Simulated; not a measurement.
All-electron atom: neutral livermorium in [Rn] 5f14 6d10 7s2 7p4 (a chosen configuration; the ground configuration is not known).

Method: Dirac Kohn-Sham, PBE, spin-unpolarised, spherical densities, finite nucleus; open shells fill j = l - 1/2 first; Fermi nuclear charge, rms radius 6.12 fm (estimated from 0.836 A^(1/3) + 0.57 fm); computed with a radial shooting solver on a logarithmic mesh with Libxc functionals.

Energy parts (eV):
| part | energy |
|---|---|
| total | -1421506.72 |
| kinetic | 2120088.83 |
| electron-nucleus | -4020303.40 |
| Hartree | 499306.63 |
| exchange-correlation | -20598.77 |

Orbitals (lengths in bohr, moments of r in powers of bohr; r(max) is where P^2 peaks):
| orbital | occ. | eigenvalue (eV) | <r^4> | r(max) | small-component weight |
|---|---|---|---|---|---|
| 1s1/2 | 2 | -210979.2 | 4.950e-08 | 0.004763 | 2.26e-01 |
| 2s1/2 | 2 | -43648.39 | 5.759e-06 | 0.03223 | 5.63e-02 |
| 2p1/2 | 2 | -42721.21 | 2.895e-06 | 0.02033 | 5.73e-02 |
| 2p3/2 | 4 | -29402.78 | 9.979e-06 | 0.03314 | 4.19e-02 |
| 3s1/2 | 2 | -11799.36 | 0.0002101 | 0.09351 | 1.98e-02 |
| 3p1/2 | 2 | -11306.58 | 0.0001661 | 0.08446 | 2.00e-02 |
| 3p3/2 | 4 | -8066.019 | 0.0004037 | 0.1091 | 1.54e-02 |
| 3d3/2 | 4 | -7256.599 | 0.0002407 | 0.08220 | 1.53e-02 |
| 3d5/2 | 6 | -6730.128 | 0.0002987 | 0.08808 | 1.44e-02 |
| 4s1/2 | 2 | -3436.722 | 0.003929 | 0.2075 | 7.80e-03 |
| 4p1/2 | 2 | -3186.152 | 0.003721 | 0.2012 | 7.76e-03 |
| 4p3/2 | 4 | -2251.824 | 0.007926 | 0.2460 | 5.99e-03 |
| 4d3/2 | 4 | -1854.748 | 0.007400 | 0.2320 | 5.75e-03 |
| 4d5/2 | 6 | -1710.256 | 0.008811 | 0.2431 | 5.41e-03 |
| 4f5/2 | 6 | -1190.716 | 0.006996 | 0.1977 | 5.05e-03 |
| 4f7/2 | 8 | -1147.706 | 0.007584 | 0.2024 | 4.90e-03 |
| 5s1/2 | 2 | -928.1013 | 0.05542 | 0.4117 | 3.02e-03 |
| 5p1/2 | 2 | -812.5597 | 0.05925 | 0.4135 | 2.92e-03 |
| 5p3/2 | 4 | -538.1289 | 0.1238 | 0.4963 | 2.19e-03 |
| 5d3/2 | 4 | -367.9496 | 0.1580 | 0.5098 | 1.95e-03 |
| 5d5/2 | 6 | -330.1674 | 0.1890 | 0.5322 | 1.81e-03 |
| 5f5/2 | 6 | -127.0111 | 0.3489 | 0.5619 | 1.38e-03 |
| 5f7/2 | 8 | -118.4847 | 0.3835 | 0.5736 | 1.33e-03 |
| 6s1/2 | 2 | -187.0910 | 0.8755 | 0.8033 | 9.58e-04 |
| 6p1/2 | 2 | -142.9340 | 1.109 | 0.8357 | 8.63e-04 |
| 6p3/2 | 4 | -80.2789 | 2.700 | 1.023 | 5.72e-04 |
| 6d3/2 | 4 | -27.9614 | 7.081 | 1.182 | 3.76e-04 |
| 6d5/2 | 6 | -22.4235 | 9.504 | 1.250 | 3.29e-04 |
| 7s1/2 | 2 | -20.0868 | 29.09 | 1.753 | 1.80e-04 |
| 7p1/2 | 2 | -9.7260 | 66.29 | 1.993 | 1.23e-04 |
| 7p3/2 | 2 | -3.5827 | 337.5 | 2.754 | 5.29e-05 |

The highest occupied level is 7p3/2 at -3.583 eV. The electron density at the nucleus is 5.052e+07 e/bohr^3.

Cost: the run behind this took 0.2 s of wall time on one thread of Arm Neoverse V2. The host was shared with other jobs.
